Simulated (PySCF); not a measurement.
In(F)2(Cl)(HOMe) (CH₄ClF₂InO), SMILES CO.[F][In]([F])[Cl] (of its parts, which are bonded in the computed structure), neutral, multiplicity 1.

Geometry optimised at PBE-D3(BJ)/def2-SVP. The structure was generated by enumeration; whether it is a known compound was not checked. The def2 effective core potentials stand for the cores of In; spin–orbit coupling is left out.

Method: PySCF with PBE-D3(BJ)/def2-SVP.

Frequencies are harmonic and unscaled.

| mode | ν (cm⁻¹) | IR (km/mol) | moving atoms (share of kinetic energy) |
|---|---|---|---|
| 1 | 56 | 0.5 | Cl 35 %, C 29 %, In 13 %, H 12 %, F 8 % |
| 2 | 75 | 2.1 | Cl 28 %, F 22 %, In 20 %, C 13 %, H 10 % |
| 3 | 99 | 3.6 | H 53 %, F 37 % |
| 4 | 112 | 7.7 | F 54 %, H 26 %, Cl 9 % |
| 5 | 124 | 18.2 | F 65 %, H 19 %, In 12 % |
| 6 | 137 | 32.2 | F 31 %, O 21 %, C 20 %, H 17 % |
| 7 | 172 | 24.7 | F 26 %, In 23 %, C 20 %, O 15 %, H 13 % |
| 8 | 214 | 26.5 | O 40 %, F 28 %, H 16 %, C 13 % |
| 9 | 309 | 27.6 | O 77 %, H 9 %, In 9 % |
| 10 | 366 | 31.4 | Cl 76 %, In 19 % |
| 11 | 546 | 46.2 | F 85 %, In 12 % |
| 12 | 582 | 48.9 | F 84 %, In 16 % |
| 13 | 802 | 157.2 | H 92 % |
| 14 | 1009 | 89.9 | C 49 %, O 44 % |
| 15 | 1085 | 57.1 | H 86 %, C 9 % |
| 16 | 1141 | 1.1 | H 77 %, C 18 % |
| 17 | 1316 | 50.5 | H 81 %, C 11 % |
| 18 | 1410 | 1.8 | H 90 %, C 9 % |
| 19 | 1415 | 10.2 | H 96 % |
| 20 | 1437 | 10.8 | H 96 % |
| 21 | 2976 | 34.0 | H 97 % |
| 22 | 3079 | 3.6 | H 90 %, C 10 % |
| 23 | 3101 | 7.0 | H 90 %, C 10 % |
| 24 | 3404 | 190.3 | H 94 % |
